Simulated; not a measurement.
Reactions of `OC=N[SiH2]Cl`.

Calculated with an electronic-structure code (gas phase, PBE0-D4/def2-TZVP geometries, no zero-point term in ΔE). CCSD(T)/CBS adds triple-zeta CCSD(T) − MP2 to the extrapolated MP2 energy (def2 sets, frozen cores). This one scheme is used for every species. Double bonds are as drawn, so ΔE can hold a change between cis and trans. Elements past krypton have def2 core potentials. For Ge, I, Sb outer-core shells are correlated without core-valence functions, which leaves a few kJ/mol of doubt a bond. Scalar relativity is left out up to krypton. Each species was taken in one conformer, which may not be the lowest.

(1) Order these by ΔE at CCSD(T)/CBS, lowest first. (Estimate.)
A. `O/C=N/[SiH2]Cl` + `CN([SiH3])[SiH2]Cl` → `CN([SiH2]Cl)[SiH2]Cl` + `O/C=N/[SiH3]`
B. `O/C=N/[SiH2]Cl` + `C#CN=C=C` → `C=C=N[SiH2]Cl` + `C#C/N=C/O`
C. `O/C=N/[SiH2]Cl` + `C[NH][GeH2][Cl]` → `C[N]([SiH2]Cl)[GeH2][Cl]` + `N=CO`
D. `O/C=N/[SiH2]Cl` + `C#COCC` → `CCO[SiH2]Cl` + `C#C/N=C/O`
E. `O/C=N/[SiH2]Cl` + `FCC(F)I` → `FC(I)[SiH2]Cl` + `O/C=N/CF`
F. `O/C=N/[SiH2]Cl` + `[SiH3][SbH2]` → `Cl[SiH2][SbH2]` + `O/C=N/[SiH3]`

Largest T1 diagnostic: 0.015, for `C#C/N=C/O`.

Answers

(1) D (-75.0 kJ/mol), B (-22.7 kJ/mol), C (-6.4 kJ/mol), A (+1.8 kJ/mol), F (+20.3 kJ/mol), E (+93.2 kJ/mol).

Wall times of runs on species here (6 to 13 atoms): PBE0-D4/def2-TZVP relaxation (17 runs), 8 to 99 s each on 2 to 4 threads, plus one NVIDIA H100 GPU for 2 of the runs; PBE0-D4/def2-TZVP vibrational analysis (12 runs), 23 s to 5.1 min each on 2 to 4 threads. They ran on various AMD EPYC, Arm Neoverse and Intel Xeon processors (where recorded). Some hosts and some GPUs were shared, and the program was a development build.
